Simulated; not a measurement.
Isolated molecules relaxed with PBE0-D4/def2-TZVP; ΔE leaves out vibrations. CCSD(T)/CBS is the MP2 limit (def2-TZVPP, def2-QZVPP) plus CCSD(T) − MP2 in def2-TZVPP, frozen cores. This one scheme is used for every species. DFT in def2-TZVPP. One conformer a species, not always the lowest.

Reaction (formal exchange of groups at the Si–C bond): `FC(F)[SiH2][SiH3]` + `NB(S)Cl` → `NB(S)[SiH2][SiH3]` + `FC(F)Cl`

`FC(F)[SiH2][SiH3]`:

Z-matrix (Å, degrees):
```
C
F 1 1.367
Si 1 1.925 2 110.1
F 1 1.367 2 107.2 3 119.7
H 1 1.096 2 107.2 3 -125.4
Si 3 2.339 1 109.4 2 59.0
H 3 1.487 1 107.0 2 -179.4
H 3 1.487 1 107.0 2 -62.7
H 6 1.485 3 109.9 1 60.1
H 6 1.487 3 109.0 1 179.7
H 6 1.485 3 109.9 1 -60.8
```

`NB(S)Cl`:

Cartesian coordinates in Å:
```
N 0.782 -0.537 0.227
B -0.528 -0.071 0.213
S -1.136 1.316 -0.783
Cl -1.732 -0.870 1.237
H 1.058 -1.314 0.804
H 1.523 -0.141 -0.323
H 0.032 1.616 -1.376
```

`NB(S)[SiH2][SiH3]`:

Cartesian coordinates in Å:
```
N -1.867 0.849 0.942
B -0.532 0.954 0.556
S 0.733 1.761 1.572
Si 0.092 0.131 -1.182
Si 1.430 -1.740 -0.750
H -2.234 1.207 1.808
H -2.560 0.405 0.364
H -0.033 2.121 2.619
H 0.879 1.093 -2.004
H -1.086 -0.304 -1.992
H 1.851 -2.415 -2.008
H 0.678 -2.724 0.077
H 2.650 -1.335 -0.001
```

`FC(F)Cl`:

Cartesian coordinates in Å:
```
F 0.448 -0.160 -1.263
C 0.103 0.045 0.010
F -0.322 1.304 0.130
Cl -1.190 -1.065 0.462
H 0.961 -0.124 0.661
```

Task: Is it downhill or uphill in electronic energy at CCSD(T)/CBS, and by how much? (Best estimate.)

Result: The calculation gave: Uphill: ΔE = +109.1 kJ/mol.

Task: What do these levels give: ωB97X-V, B2PLYP, PBE0, CCSD(T)/def2-TZVPP, HF/def2-QZVPP, MP2/CBS(def2)? (Estimate.)

Result: Computed: ωB97X-V 107.9, B2PLYP 111.2, PBE0 100.9, CCSD(T)/def2-TZVPP 106.3, HF/def2-QZVPP 123.3, MP2/CBS(def2) 113.7 kJ/mol.

Largest T1 diagnostic among the species: 0.014.

In def2-TZVPP, CCSD(T) changes the Hartree–Fock value by −16.8 kJ/mol (the triples alone add −3.8 kJ/mol) and MP2 changes it by −12.3 kJ/mol. From PBE to PBE0 (25 % exact exchange), in def2-TZVPP and without D4, ΔE moves by +4.9 kJ/mol.

Wall-clock times of runs on species here (5 to 13 atoms): PBE0-D4/def2-TZVPP single point (4 runs), 1.6 to 3.5 s each on 2 to 4 threads; PBE0-D4/def2-TZVP relaxation (4 runs), 13 s to 3.2 min each on 2 to 4 threads; CCSD(T)/def2-QZVPP single point, 24 s on one NVIDIA H100 GPU, with 2 threads; CCSD(T)/def2-TZVPP single point (4 runs), 6 s to 3.4 min each on 2 to 4 threads, plus one NVIDIA H100 GPU for one of the runs. They ran on Arm Neoverse V1 or Arm Neoverse V2 (where recorded). Some hosts and some GPUs were shared with other jobs. The program was a development build.
